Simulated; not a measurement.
A set of 12 reactions (ligand exchange), with CCSD(T)/CBS values in kJ/mol:

```csv
reaction,ΔE
`CC([SiH3])[SiH2]F` + `CO[SiH2]S` → `CO[SiH2]S[SiH2]F` + `CC[SiH3]`,-64.9
`[GeH3][SiH]1CS1` + `[GeH3][SeH]` → `[GeH3][Se][GeH3]` + `C1[SiH2]S1`,-39.3
`[SiH3][GeH2][SiH2][GeH2][GeH3]` + `OB(O)[TeH]` → `OB(O)[Te][SiH3]` + `[GeH3][SiH2][GeH2][GeH3]`,-41.2
`FC[NH][ZnH]` + `CNC` → `C[N](C)[ZnH]` + `NCF`,10.2
`O[Si@@H](Cl)N[Si@@H](O)Cl` + HCl → `O[SiH](Cl)Cl` + `N[SiH](O)Cl`,-23.7
`[SiH3]C(Cl)Br` + `[OH][Al]([OH])[Br]` → `[OH][Al]([Br])[O][SiH3]` + `ClCBr`,-112.0
`CC([SiH3])[SiH2]F` + `SS` → `F[SiH2]SS` + `CC[SiH3]`,-56.2
`OBCl` + `NCS` → `OBNCS` + HCl,-24.8
`BN(C)CF` + `CB[SiH2]S` → `BS[SiH2]BC` + `CNCF`,51.3
`C=N[SiH2]Br` + `B1CN1` → `C=N[SiH2]N1BC1` + HBr,14.8
`[GeH3][SiH]1CS1` + `C[SeH]` → `C[Se][GeH3]` + `C1[SiH2]S1`,-32.6
`[F][Al]([F])[O][SiH3]` + `[OH][SnH2][Cl]` → `[SiH3][O][SnH2][Cl]` + `[OH][Al]([F])[F]`,2.7
```

Program: an electronic-structure code. Geometries: PBE0-D4/def2-TZVP. ΔE: electronic, gas phase. CBS: MP2 limit from def2 TZ/QZ plus the TZ coupled-cluster correction, frozen cores. This one scheme is used for every species. Functionals use def2-TZVPP. B3LYP here is the variant with VWN-RPA as its local correlation; programs differ in this. Elements past krypton have def2 core potentials. For Br, Ge, Se, Sn, Te outer-core shells are correlated without core-valence functions, which leaves a few kJ/mol of doubt a bond. Scalar relativity is left out up to krypton. One conformer a species, not always the lowest.

Q: Give the mean, mean absolute and largest difference (level minus CCSD(T)/CBS, kJ/mol) for: PBE-D4, r2SCAN-D4, PBE0-D4, r2SCAN, PBE0, B3LYP, HF/def2-TZVPP, MP2/def2-TZVPP, CCSD/def2-TZVPP, CCSD(T)/def2-TZVPP, MP2/def2-QZVPP, SCS-MP2/def2-QZVPP, HF/CBS(def2), MP2/CBS(def2). (An estimate is asked.)

A: The calculation gave: 
```
             level  mean  mean absolute  largest
            PBE-D4   1.3            5.7     14.2
         r2SCAN-D4  -0.7            2.6     -5.7
           PBE0-D4   0.6            3.4      5.6
            r2SCAN  -0.7            2.9     -6.3
              PBE0   0.7            4.2    -10.0
             B3LYP  -0.7            3.3     -9.7
     HF/def2-TZVPP  -3.6            8.9    -33.0
    MP2/def2-TZVPP  -1.9            2.0     -5.2
   CCSD/def2-TZVPP   0.6            2.7     -7.5
CCSD(T)/def2-TZVPP   0.5            2.2     -5.4
    MP2/def2-QZVPP  -2.2            2.4     -6.4
SCS-MP2/def2-QZVPP  -2.0            2.9     -6.8
      HF/CBS(def2)  -3.7            9.4    -35.5
     MP2/CBS(def2)  -2.4            3.4     -7.4
```

The largest T1 diagnostic in the set is 0.015, for `C[N](C)[ZnH]` (customary mark 0.02).

CCSD(T)/CBS is a level of theory with its own doubt, and the functionals carry their triple-zeta basis error, so these figures describe this set and don't rank the functionals.

Wall times of runs on species here (2 to 17 atoms): PBE-D4/def2-TZVPP single point (43 runs), 0.25 to 5.5 s each on 2 to 4 threads, plus one NVIDIA H100 GPU for 4 of the runs; r2SCAN-D4/def2-TZVPP single point (43 runs), 0.6 to 10 s each on 2 to 4 threads, plus one NVIDIA H100 GPU for 4 of the runs; CCSD(T)/def2-QZVPP single point (7 runs), 0.95 s to 8.6 min each on 2 threads, plus one NVIDIA H100 GPU for 2 of the runs; PBE0-D4/def2-TZVP vibrational analysis (31 runs), 1.5 s to 5.2 min each on 2 to 4 threads, plus one NVIDIA H100 GPU for 2 of the runs. They ran on various AMD EPYC, Arm Neoverse and Intel Xeon processors (where recorded). Some hosts and some GPUs were shared, so the times are rough. The program was a development build.
